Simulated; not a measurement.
Reactions of GeH8OSi2 (`[OH][GeH2][SiH2][SiH3]`).

Gas-phase electronic energies from the program, PBE0-D4/def2-TZVP geometries. CCSD(T)/CBS adds triple-zeta CCSD(T) − MP2 to the extrapolated MP2 energy (def2 sets, frozen cores). This one scheme is used for every species. def2 core potentials past Kr. For Cd, Ge outer-core shells are correlated without core-valence functions, which leaves a few kJ/mol of doubt a bond. Scalar relativity is left out up to krypton. Each species was taken in one conformer, which may not be the lowest.

Q: Order these by ΔE at CCSD(T)/CBS, lowest first. (Estimate.)
A. `[OH][GeH2][SiH2][SiH3]` + `FC1=CN1` → `[OH][GeH2][C]1=CN1` + `F[SiH2][SiH3]`
B. `[OH][GeH2][SiH2][SiH3]` + `C[O][Cd][OH]` → `[OH][Cd][O][SiH3]` + `C[SiH2][GeH2][OH]`
C. `[OH][GeH2][SiH2][SiH3]` + `[SiH3][SiH2][SiH3]` → `[SiH3][SiH2][SiH2][GeH2][SiH2][SiH3]` + H₂O
D. `[OH][GeH2][SiH2][SiH3]` + `OBS` → `[SiH3][SiH2]BS` + `[OH][GeH2][OH]`

A: A (-52.3 kcal/mol), B (-49.2 kcal/mol), C (-6.1 kcal/mol), D (+23.5 kcal/mol).

Largest T1 diagnostic: 0.017, for `C[O][Cd][OH]`.

Wall-clock times of runs on species here: PBE0-D4/def2-TZVP vibrational analysis (10 runs), 0.8 s to 5.6 min each. They ran on 2 to 4 threads of various Arm Neoverse and Intel Xeon processors (where recorded). Some shared hosts; development build.
